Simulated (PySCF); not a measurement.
PySCF job for C2H7N2, SMILES C(CN)[NH], multiplicity 2, B3LYP/pcH-1. Geometry: PBE0-D3(BJ)/def2-SVP. The isomer is the one that the SMILES or the coordinates give; other isomers of the formula were not compared. One conformer was computed; it need not be the lowest.

```python
import numpy as np
from pyscf import gto, scf, dft
from pyscf.prop.hfc import uks as hfc
from pyscf.prop.gtensor import uks as gtensor

mol = gto.M(
    atom='''
    N     1.91268403   -0.06955010   -0.45114351
    C     0.72263255   -0.18685741    0.32694061
    C    -0.57911515    0.19969096   -0.37010337
    N    -1.70696026    0.00046801    0.51538994
    H     1.67076075   -0.36710487   -1.40902695
    H     0.83898129    0.39325029    1.26176335
    H     0.61924951   -1.24466774    0.65702852
    H    -0.70653701   -0.45418277   -1.25133986
    H    -0.47159994    1.23351883   -0.76471990
    H    -1.67033257    0.66484166    1.28690688
    H    -2.58169278    0.18091784    0.02863959
    ''',
    basis='pcH-1',
    charge=0,
    spin=1,
    max_memory=1600,
    verbose=3,
)
mf = dft.UKS(mol, xc='b3lyp').density_fit(auxbasis='def2-universal-jkfit')
mf.grids.level = 3
mf.conv_tol = 1e-10
mf.max_cycle = 100
mf.kernel()
fine, coarse = mf.grids, dft.Grids(mol).set(level=1).build(with_non0tab=True)
for _ in range(3):  # follow internal instabilities
    mf.grids = coarse
    mo, _, stable, _ = mf.stability(return_status=True, nroots=4)
    mf.grids = fine
    if stable:
        break
    mf.kernel(mf.make_rdm1(mo, mf.mo_occ))
A = hfc.HFC(mf).make_fcdip(mf.make_rdm1())  # Fermi contact and dipolar terms, MHz
print('atom   A(iso)/MHz   principal dipolar parts/MHz')
for i, a in enumerate(A):
    w = np.linalg.eigvalsh((a + a.T) / 2)
    print(f'{mol.atom_symbol(i):2s}{i + 1:3d} {w.mean():12.2f}', (w - w.mean()).round(2))
gt = gtensor.GTensor(mf)
gt.dia_soc2e, gt.para_soc2e, gt.so_eff_charge = None, None, True
gt.max_cycle_cphf = 60
g = gt.kernel()
```

Log of the run:

```

WARN: HOMO -0.238077935108917 >= LUMO -0.238077935108914

converged SCF energy = -189.870897306263  <S^2> = 0.75339381  2S+1 = 2.0033909
<class 'pyscf.df.df_jk.DFUKS'> wavefunction is stable in the internal stability analysis
atom   A(iso)/MHz   principal dipolar parts/MHz
N   1        30.96 [-44.42 -43.08  87.5 ]
C   2       -34.57 [-4.37  0.82  3.55]
C   3        30.82 [-3.42 -2.95  6.37]
N   4        -0.71 [-0.32 -0.19  0.51]
H   5       -58.75 [-51.13  -9.87  61.  ]
H   6        27.49 [-5.68 -5.2  10.88]
H   7       202.87 [-7.51 -3.16 10.67]
H   8        -2.55 [-3.43 -2.96  6.39]
H   9        -2.88 [-4.64 -2.66  7.3 ]
H  10         0.43 [-1.42 -1.2   2.62]
H  11         1.57 [-1.23 -0.69  1.92]
SOC(1e)/OZ [1.79167488e-03 9.57782523e-06 5.60315535e-03]
free electron g 2.00231930436182
g-tensor total [2.00398723 2.0021593  2.00779387]
g-shift (ppt) [ 1.66792685 -0.16000054  5.47456489]
```

Self-consistency was reached.

Cost: around 2.1 core-minutes (rough).
